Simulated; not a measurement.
Reactions of C$_{2}$H$_{7}$ClSi$_{2}$ (`[SiH3]C=C[SiH2]Cl`).

Calculated with an electronic-structure code (gas phase, PBE0-D4/def2-TZVP geometries, no zero-point term in ΔE). CCSD(T)/CBS adds triple-zeta CCSD(T) − MP2 to the extrapolated MP2 energy (def2 sets, frozen cores). This one scheme is used for every species. Double bonds are as drawn, so ΔE can hold a change between cis and trans. def2 core potentials past Kr. For In outer-core shells are correlated without core-valence functions, which leaves a few kJ/mol of doubt a bond. One conformer a species, not always the lowest.

(1) Order these by ΔE at CCSD(T)/CBS, lowest first. (Best estimate.)
A. `[SiH3]/C=C\[SiH2]Cl` + `[CH3][AlH2]` → `[CH3][AlH][SiH2]Cl` + `C=C[SiH3]`
B. `[SiH3]/C=C\[SiH2]Cl` + `[CH3][In]([NH2])[OH]` → `[CH3][In]([NH2])[O][SiH3]` + `C=C[SiH2]Cl`
C. `[SiH3]/C=C\[SiH2]Cl` + `C=N` → `C=N[SiH2]Cl` + `C=C[SiH3]`

Largest T1 diagnostic: 0.015, for `[CH3][In]([NH2])[OH]`.

## Answers

(1) B (-29.6 kcal/mol), C (-13.2 kcal/mol), A (-2.2 kcal/mol).

Wall times of runs on species here: PBE0-D4/def2-TZVP vibrational analysis (8 runs), 11 s to 5.8 min each. They ran on 2 to 4 threads of various AMD EPYC and Arm Neoverse processors (where recorded), plus one NVIDIA H100 GPU for one of the runs. Some shared hosts and GPUs; development build.
